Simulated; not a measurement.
Values are calculated unless marked as measured or tabulated.
Pu70+, configuration [Ar] 3d6. Level of theory: Dirac Kohn-Sham, PBE, spin-unpolarised, spherical densities, finite nucleus; open shells fill j = l - 1/2 first; Fermi nuclear charge, rms radius 5.8948 fm (a radial shooting solver on a logarithmic mesh with Libxc functionals).

Spin-orbit splittings of the eigenvalues, e(l+1/2) - e(l-1/2), with zeta = 2 splitting/(2l+1) and mean radii in bohr:

| shell | occ. | splitting (eV) | zeta (eV) | <r> j=l-1/2 | <r> j=l+1/2 |
|---|---|---|---|---|---|
| 2p | 6 | 4300 | 2867 | 0.04393 | 0.05429 |
| 3p | 6 | ? | ? | 0.1285 | 0.1452 |
| 3d | 6 | 226.3 | 90.54 | 0.1241 | 0.1290 |
| 4p | 0 | 404.2 | 269.5 | 0.2594 | 0.2821 |

Estimate the 3p splitting.

Answer. 1085 eV (zeta = 723.6 eV).

The run behind this took 0.08 s (wall time) on one thread (processor not recorded).
